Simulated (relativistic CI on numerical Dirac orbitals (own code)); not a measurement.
# Sensitivity of the levels of Cn26+ to α and to the nuclear radius

These numbers are calculated, not measured: Dirac-Coulomb-Breit CI, orbitals from a KLI potential per configuration, derivatives by finite differences, unscaled Slater integrals, QED left out (own radial code, finite nucleus).

Configurations in the expansion (outside the closed core [Xe] 4f14 5d10 6s2): 5f6, 5f5 7s, 5f4 7s2. The list is cut by size and lacks configurations that can hold low levels.

With x = (α/α₀)² − 1 an excitation energy changes as ω = ω₀ + qx; K = 2q/ω₀ is the relative enhancement. Terms are leading LS components, so labels can repeat. The field-shift factor is F = δν/δ⟨r²⟩ for the transition from the lowest level.

Lowest level 5f6 5D_0.

```tsv
Level	ω₀ (cm⁻¹)	q (cm⁻¹)	F (GHz/fm²)
5f6 5D_1	43287.6	50850	45.8
5f6 7F_2	67883.9	65980	61.3
5f6 3H_6	76902.4	48630	49.7
5f6 7F_3	80476.1	66010	63.4
5f6 7F_4	89091.4	66680	65.3
5f6 5G_5	92043.3	63590	63.5
5f6 7F_0	99102.5	98550	91.1
5f6 3F_2	111185.4	82000	80.4
5f6 5G_6	116774.0	100200	95.4
5f6 7F_3	119345.4	92410	89.7
5f6 7F_1	122723.9	106300	101
5f6 7F_4	127180.1	96360	94.1
5f6 7F_5	129966.1	99070	96.6
```

At this charge energies of transitions that change n are usually good to better than 1 %, and those within a shell (Δn = 0) to a few per cent. Terms inside the open d or f shell come out 10 to 20 % too wide with unscaled integrals.

Question: Which transition from the lowest level has the largest |K|?

Answer: 5f6 5D_1 at 43287.6 cm⁻¹, K = 2.35.
